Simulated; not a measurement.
A set of 12 reactions (ligand exchange), with CCSD(T)/CBS values in kJ/mol:

```tsv
reaction	ΔE
`P[SiH2][SeH]` + PH₃ → `P[SeH]` + `[SiH3]P`	49.3
`C#C[SiH2]B(C)F` + PH₃ → `C#C[SiH2]P` + `CBF`	-45.9
`OC[S][GeH3]` + `C[SiH2]N` → `C[SiH2][NH][GeH3]` + `OCS`	39.1
`[NH2][In]([F])[SH]` + H–F → `[F][In]([F])[SH]` + NH₃	-34.0
`C[SiH2]BO` + `O[SiH3]` → `C[SiH2]BO[SiH3]` + H₂O	2.2
`C[NH][In]([CH3])[F]` + CH₃OH → `C[O][In]([CH3])[F]` + CH₃NH₂	-18.4
`OB(O)[TeH]` + `C[SeH]` → `C[Se]B(O)O` + H₂Te	-22.5
`Cl[SiH2][SeH]` + H–F → `F[SiH2][SeH]` + HCl	-41.1
`O[B-]1(Cl)OC=CC=[O+]1` + CH₃OH → `COB(O)Cl` + `O=C/C=C\O`	-7.5
`N=CB(O)Cl` + NH₃ → `NB(O)Cl` + `C=N`	-95.8
`C[Si](F)([SiH3])S` + `N=[C]1[CH2][GeH2]1` → `[SiH3]/N=[C]1/[CH2][GeH2]1` + `C[SiH](F)S`	-55.0
`C[SiH2][AlH][O][SiH3]` + `O[SiH2][AlH2]` → `[AlH2][SiH2]O[SiH3]` + `C[SiH2][AlH][OH]`	4.6
```

Computed with an electronic-structure code on PBE0-D4/def2-TZVP structures; ΔE is electronic, products minus reactants. CCSD(T)/CBS is the MP2 limit (def2-TZVPP, def2-QZVPP) plus CCSD(T) − MP2 in def2-TZVPP, frozen cores. This one scheme is used for every species. Double bonds are as drawn, so ΔE can hold a change between cis and trans. DFT in def2-TZVPP. B3LYP here is the variant with VWN-RPA as its local correlation; programs differ in this. Elements past krypton have def2 core potentials. For Ge, In, Se, Te outer-core shells are correlated without core-valence functions, which leaves a few kJ/mol of doubt a bond. Scalar relativity is left out up to krypton. One conformer a species, not always the lowest.

**Question.** Give the mean, mean absolute and largest difference (level minus CCSD(T)/CBS, kJ/mol) for: PBE-D4, r2SCAN-D4, PBE0-D4, B3LYP-D4, ωB97M-V, B2PLYP, B3LYP, HF/def2-TZVPP, MP2/def2-TZVPP, CCSD/def2-TZVPP, HF/def2-QZVPP, SCS-MP2/def2-QZVPP, HF/CBS(def2), MP2/CBS(def2). (Best estimate.)

**Answer.** The program gave:
```tsv
level	mean	mean absolute	largest
PBE-D4	1.9	6.0	16.0
r2SCAN-D4	-0.9	4.1	-12.2
PBE0-D4	2.2	3.6	13.1
B3LYP-D4	-2.2	3.7	-10.9
ωB97M-V	-1.0	2.6	-8.7
B2PLYP	-3.4	4.5	-9.8
B3LYP	-4.2	6.6	-15.9
HF/def2-TZVPP	-7.0	7.8	-19.5
MP2/def2-TZVPP	-0.6	2.9	-10.6
CCSD/def2-TZVPP	-1.3	2.6	-6.5
HF/def2-QZVPP	-7.8	8.4	-22.0
SCS-MP2/def2-QZVPP	-2.5	3.0	-11.1
HF/CBS(def2)	-7.9	8.4	-22.3
MP2/CBS(def2)	-0.1	3.4	-11.2
```

The largest T1 diagnostic in the set is 0.018, for `O=C/C=C\O` (customary mark 0.02).

CCSD(T)/CBS is a level of theory with its own doubt, and the functionals carry their triple-zeta basis error, so these figures describe this set and don't rank the functionals.

Wall times of runs on species here (2 to 14 atoms): PBE-D4/def2-TZVPP single point (44 runs), 0.2 to 5.5 s each on 2 to 8 threads; r2SCAN-D4/def2-TZVPP single point (44 runs), 0.45 to 9.5 s each on 2 to 8 threads; B97M-V/def2-TZVPP single point (34 runs), 0.45 to 17 s each on 2 to 8 threads; CCSD(T)/def2-QZVPP single point (12 runs), 0.75 to 87 s each on 2 threads, plus one NVIDIA H100 GPU for 4 of the runs; PBE0-D4/def2-TZVP relaxation (44 runs), 0.65 s to 2.2 min each on 2 to 8 threads, plus one NVIDIA H100 GPU for 3 of the runs; PBE0-D4/def2-TZVP vibrational analysis (34 runs), 0.8 s to 2.9 min each on 2 to 8 threads, plus one NVIDIA H100 GPU for one of the runs. They ran on various AMD EPYC, Arm Neoverse and Intel Xeon processors (where recorded). Some hosts and some GPUs were shared, and the program was a development build.
